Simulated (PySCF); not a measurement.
Compound: C6H6F3P.
Structure used (PBE0-D3(BJ)/def2-SVP), in Å, numbered top down from 1:
```
atom  x, y, z in Å
F1    -1.6045   -0.7174   -1.7460
C2    -1.9692   -0.3015   -0.5335
F3    -2.6785   -1.2839    0.0329
F4    -2.7930    0.7393   -0.6960
C5    -0.7684    0.0743    0.3230
C6    -0.0403    1.2436   -0.2859
C7     1.2771    1.4533   -0.2069
P8     2.4170    0.3996    0.7352
C9     1.4184   -1.1172    0.7239
C10    0.0907   -1.1368    0.5741
H11   -1.2203    0.3954    1.2840
H12   -0.6678    1.9711   -0.8099
H13    1.7011    2.3526   -0.6654
H14    3.3235    0.0668   -0.3211
H15    1.9440   -2.0552    0.9305
H16   -0.4437   -2.0882    0.6571
```

Definitions: NICS(0) = −σiso at the ring centroid; NICS(1) = −σiso and NICS(1)zz = −σzz at ±1 Å along the ring normal z. Level: GIAO PBE0/pcSseg-1 (PySCF, non-relativistic, gas phase) on the PBE0-D3(BJ)/def2-SVP geometry, one conformer.

Ring bond lengths (Å), with Mayer bond orders in brackets: C5–C6 1.506 (0.98), C6–C7 1.336 (1.92), C7–P8 1.816 (0.96), P8–C9 1.816 (0.96), C9–C10 1.336 (1.92), C10–C5 1.506 (0.98).

Question: Give the NICS values of each ring in ppm.

Answer: 
```tsv
ring	type	NICS(0)	NICS(1), two faces	NICS(1)zz, two faces	rms pucker (Å)	centre to ring atoms, mean (Å)
C5–C6–C7–P8–C9–C10	6-membered ring with P; formal bonds 2 double, 4 single	-0.3	-2.3 / -1.1	1.2 / 2.1	0.15	1.53
```

Question: What can be read from them?

Answer: 
- C5–C6–C7–P8–C9–C10: mean NICS(1)zz 1.7 ppm, near zero. C5 has four or more neighbours, and the NICS criterion for π rings isn't applied.

Question: At the first NICS(1) probe listed for ring C5–C6–C7–P8–C9–C10, 1 Å off the ring, what do the in-plane components average?

Answer: The isotropic value is a third of the trace: (3 × -2.3 − (1.2))/2 = -4.0 ppm.

Question: How shielded are the nuclei of the rings and their hydrogens (means over atoms taken as equivalent)?

Answer: 
```json
{"atoms": "C5", "environment": "allylic carbon", "σ isotropic (ppm)": "139.1", "principal values of the symmetric part, first atom (ppm)": "126.0, 132.9, 158.5"}
{"atoms": "C6 (×2)", "environment": "alkene CH carbon", "σ isotropic (ppm)": "52.2", "principal values of the symmetric part, first atom (ppm)": "-65.6, 57.7, 164.4"}
{"atoms": "C7 (×2)", "environment": "alkene CH carbon", "σ isotropic (ppm)": "51.9", "principal values of the symmetric part, first atom (ppm)": "-60.2, 48.3, 167.6"}
{"atoms": "P8", "environment": "phosphine phosphorus", "σ isotropic (ppm)": "428.5", "principal values of the symmetric part, first atom (ppm)": "340.9, 444.9, 499.5"}
{"atoms": "H11", "environment": "methine hydrogen", "σ isotropic (ppm)": "27.96", "principal values of the symmetric part, first atom (ppm)": "24.4, 26.8, 32.6"}
{"atoms": "H12 (×2)", "environment": "vinylic hydrogen", "σ isotropic (ppm)": "24.93", "principal values of the symmetric part, first atom (ppm)": "21.3, 23.9, 29.6"}
{"atoms": "H13 (×2)", "environment": "vinylic hydrogen", "σ isotropic (ppm)": "24.89", "principal values of the symmetric part, first atom (ppm)": "22.9, 25.2, 26.6"}
{"atoms": "H14", "environment": "P–H hydrogen", "σ isotropic (ppm)": "26.46", "principal values of the symmetric part, first atom (ppm)": "22.4, 24.2, 32.8"}
```

Question: How do the values depend on the level or the medium?

Answer: 
| level | NICS(0), C5–C6–C7–P8–C9–C10 | mean NICS(1)zz, C5–C6–C7–P8–C9–C10 |
| --- | --- | --- |
| PBE0/pcSseg-1, gas | -0.3 | 1.7 |
| wB97X-D/pcSseg-1, gas | -0.2 | 1.6 |
| PBE0/pcSseg-1, IEF-PCM acetone | -0.3 | 1.6 |
| PBE0/pcSseg-1, IEF-PCM methanol | -0.3 | 1.6 |

The geometry is the same throughout; the continuum's cavity takes Bondi-type radii × 1.2.

Wall time of the runs with 16 atoms in the input: PBE0/pcSseg-1 NMR shielding (3 runs), 40 to 42 s each; wB97X-D/pcSseg-1 NMR shielding, 51 s. They ran on one thread of Arm Neoverse V2. The times give a sense of scale, and aren't a controlled comparison. The hosts were shared, so the times are rough.
